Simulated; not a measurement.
Reactions of C3H9Cl2GaOSi, SMILES `C[Si](C)(C)[O][Ga]([Cl])[Cl]`.

Program: an electronic-structure code. Geometries: PBE0-D4/def2-TZVP. ΔE: electronic, gas phase. CBS: MP2 limit from def2 TZ/QZ plus the TZ coupled-cluster correction, frozen cores. This one scheme is used for every species. DFT in def2-TZVPP. Elements past krypton have def2 core potentials. For Ga, I outer-core shells are correlated without core-valence functions, which leaves a few kJ/mol of doubt a bond. Scalar relativity is left out up to krypton. One conformer a species, not always the lowest.

```tsv
reaction	RPA@PBE/def2-TZVPP (kJ/mol)	revPBE-D4 (kJ/mol)	r2SCAN-D4 (kJ/mol)	CCSD/CBS(def2) (kJ/mol)
`C[Si](C)(C)[O][Ga]([Cl])[Cl]` + HI → `[Cl][Ga]([Cl])[I]` + trimethylsilanol	-37	-54	-53	-53
`C[Si](C)(C)[O][Ga]([Cl])[Cl]` + CH₃OH → `C[O][Ga]([Cl])[Cl]` + trimethylsilanol	23	19	19	22
`C[Si](C)(C)[O][Ga]([Cl])[Cl]` + `O=C/C=C\O` → `[Cl][Ga-]1([Cl])[O]C=CC=[O+]1` + trimethylsilanol	-91	-78	-90	-93
`C[Si](C)(C)[O][Ga]([Cl])[Cl]` + `OBF` → `C[Si](C)(C)OBF` + `[OH][Ga]([Cl])[Cl]`	15	12	11	11
`C[Si](C)(C)[O][Ga]([Cl])[Cl]` + `[F][AlH][F]` → `C[Si](C)(C)[Al]([F])[F]` + `[OH][Ga]([Cl])[Cl]`	123	97	117	124
```

Task: Give the CCSD(T)/CBS values in the same order. (Estimate.)

Result: the program gave: -52, 22, -89, 13, 122 kJ/mol.

Largest T1 diagnostic: 0.018, for `O=C/C=C\O`.

Wall-clock times of runs on species here: PBE0-D4/def2-TZVP vibrational analysis (11 runs), 3.6 s to 3 min each. They ran on 2 to 4 threads of various AMD EPYC and Intel Xeon processors (where recorded), plus one NVIDIA H100 GPU for 3 of the runs. Some shared hosts and GPUs; development build.
